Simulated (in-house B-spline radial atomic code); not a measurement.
Radial electron density of At⁷⁺, [Xe] 4f14 5d10. Computed with an all-electron radial atomic-structure program (B-spline basis): Dirac-Kohn-Sham wB97X, spherical fractional occupations, Fermi nucleus of rms radius 5.53912 fm.

Columns: r (bohr), 4πr²n(r) (electrons per bohr), bar.

```
0.000355    3.264 #
0.000437    4.495 #
0.000537     6.14 ##
 0.00066    8.346 ##
0.000811    11.27 ###
0.000997    15.13 ####
 0.00123    20.25 ######
 0.00151    26.67 #######
 0.00185    34.63 ##########
 0.00228     44.7 ############
  0.0028    56.48 ################
 0.00344    69.98 ###################
 0.00422    84.49 #######################
 0.00519    99.23 ###########################
 0.00638    112.4 ###############################
 0.00784    122.1 ##################################
 0.00964    126.6 ###################################
  0.0119    125.1 ##################################
  0.0146    119.3 #################################
  0.0179    113.2 ###############################
   0.022    112.6 ###############################
   0.027    121.9 #################################
  0.0332    139.8 ######################################
  0.0409    156.9 ###########################################
  0.0502    160.3 ############################################
  0.0617      147 ########################################
  0.0759    130.8 ####################################
  0.0932    131.5 ####################################
   0.115      148 #########################################
   0.141    151.1 #########################################
   0.173    124.5 ##################################
   0.213    93.68 ##########################
   0.262    92.64 #########################
   0.321    105.1 #############################
   0.395    94.18 ##########################
   0.486    61.67 #################
   0.597    37.66 ##########
   0.734     30.3 ########
   0.902    26.31 #######
    1.11    17.91 #####
    1.36    8.969 ##
    1.67    3.143 #
    2.06   0.6837 
    2.53  0.09403 
    3.11 0.007252 
    3.82 0.0002235
```

On this grid the curve has 4 maxima, near 0.00964, 0.0502, 0.141, 0.321 bohr.

The 5d3/2 radial function P(r) = rR(r), positive near the nucleus, with its small component Q(r) (sign convention: Q ≈ (P' + κP/r)/2c):

```
r (bohr)         P           Q
 0.00519  0.001707    0.003717
 0.00784  0.004614    0.007443
  0.0119   0.01256     0.01434
  0.0179   0.03252     0.02543
   0.027   0.07949     0.04074
  0.0409    0.1748     0.05535
  0.0617     0.315     0.05639
  0.0932    0.4053     0.03083
   0.141    0.2211     -0.0126
   0.213   -0.2987    -0.03298
   0.321    -0.582   -0.009881
   0.486   0.01824     0.01777
   0.734     0.926      0.0168
    1.11     1.044    0.003993
    1.67     0.497  -0.0009486
    2.53   0.08801  -0.0004361
    3.82  0.004096  -2.765e-05
```

Cost: the calculation behind this took 14 s (wall time) on one thread (processor not recorded).
